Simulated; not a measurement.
Values are calculated unless marked as measured or tabulated.
Problem. Coulomb parameter of the 5d shell of neutral hafnium in the model configuration [Xe] 4f14 5d1 6s2 6p1, as a second difference U = [E(n + 0.5) + E(n - 0.5) - 2 E(n)] / (0.5)^2 with all orbitals relaxed. "Bare": the charge of the atom changes with n. "Screened": the 6p shell takes up the change at fixed total charge, which measures U(5d,5d) + U(6p,6p) - 2 U(5d,6p). Level of theory: scalar-relativistic Kohn-Sham, LDA (Slater exchange, Perdew-Wang correlation), spin-unpolarised, spherical densities, finite nucleus; Fermi nuclear charge, rms radius 5.347 fm (a radial shooting solver on a logarithmic mesh with Libxc functionals). Estimate both.

Solution. U(bare) = 7.500 eV, U(screened by 6p) = 1.615 eV, against the Slater integral F0(5d,5d) = 11.080 eV with frozen orbitals. The step up makes a negative ion, whose loosely bound charge lowers the bare value.

Time and hardware: 5 timed runs behind this took 0.16 to 0.18 s of wall time each (median 0.17 s), on one thread (processor not recorded).
